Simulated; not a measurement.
**Abstraction of H: GeH3(SH) + C2H8NSi → GeH2(SH) + C2H9NSi**

Species: GeH3(SH), singlet; C2H8NSi `CC[SiH]N`, doublet; GeH2(SH), doublet; C2H9NSi `CC[SiH2]N`, singlet. A radical takes H: the energy is the difference in strength between the Ge–H bond broken and the Si–H bond made.

Shapes, held fixed at every level: PBE0-D4/def2-TZVP. Flexible molecules stand in one conformer, not always the lowest. Programs: an electronic-structure code. The zero-point and thermal change to 298 K, harmonic and unscaled (PBE0-D4/def2-TZVP), is 0.0 kJ/mol.

```json
{"level": "HF/def2-SVP", "kind": "Hartree–Fock", "ΔH(298 K) (kJ/mol)": "-37.2", "less CCSD(T)/def2-TZVPP": "-2.0", "core time (sum over the molecules)": "–"}
{"level": "B3LYP-D4/def2-TZVPP", "kind": "global hybrid", "ΔH(298 K) (kJ/mol)": "-39.4", "less CCSD(T)/def2-TZVPP": "-4.2", "core time (sum over the molecules)": "49 s"}
{"level": "r2SCAN0-D4/def2-TZVPP", "kind": "global hybrid", "ΔH(298 K) (kJ/mol)": "-35.6", "less CCSD(T)/def2-TZVPP": "-0.4", "core time (sum over the molecules)": "58 s"}
{"level": "wB97M-V/def2-TZVPP", "kind": "range-separated hybrid", "ΔH(298 K) (kJ/mol)": "-46.4", "less CCSD(T)/def2-TZVPP": "-11.2", "core time (sum over the molecules)": "1.8 min"}
{"level": "wB97X-V/def2-TZVPP", "kind": "range-separated hybrid", "ΔH(298 K) (kJ/mol)": "-36.6", "less CCSD(T)/def2-TZVPP": "-1.4", "core time (sum over the molecules)": "84 s"}
{"level": "B2PLYP/def2-TZVPP", "kind": "double hybrid", "ΔH(298 K) (kJ/mol)": "-39.2", "less CCSD(T)/def2-TZVPP": "-4.0", "core time (sum over the molecules)": "53 s"}
{"level": "MP2/def2-SVP", "kind": "perturbation theory", "ΔH(298 K) (kJ/mol)": "-32.4", "less CCSD(T)/def2-TZVPP": "+2.8", "core time (sum over the molecules)": "–"}
{"level": "CCSD(T)/def2-TZVPP", "kind": "coupled cluster or CI", "ΔH(298 K) (kJ/mol)": "-35.2", "less CCSD(T)/def2-TZVPP": "0.0", "core time (sum over the molecules)": "48 min"}
```

The highest level, CCSD(T)/def2-TZVPP, gives ΔH(298 K) = -35.2 kJ/mol; the levels span -46.4 to -32.4. The column of differences is taken from that level and isn't an error. No measured value is set beside it here. Open shells run unrestricted unless RO is named. Relativity is left out for Ge unless named. Correlated rows may include outer-core shells of Ge, which these sets cover unevenly. Core time is wall time times threads, on shared x86 and Arm servers, and rough.

Time and hardware: 32 timed runs behind this (inputs of 5 to 13 atoms) needed 1.1 s to 10 min of wall time each (median 6.5 s), on 2 to 4 threads of Arm Neoverse V1 or Intel Xeon Platinum 8488C (where recorded). Among them: CCSD(T)/def2-SVP single point (4 runs), 1.1 to 8 s each; B3LYP-D4/def2-TZVPP single point (4 runs), 2.2 to 6 s each; r2SCAN0-D4/def2-TZVPP single point (4 runs), 3.2 to 6.5 s each; wB97M-V/def2-TZVPP single point (4 runs), 6.5 to 11 s each; PBE0-D4/def2-TZVP vibrational analysis (4 runs), 33 s to 2.2 min each; CCSD(T)/def2-TZVPP single point (4 runs), 13 s to 10 min each. The times give a sense of scale, and aren't a controlled comparison. Some hosts were shared, and the program was a development build.
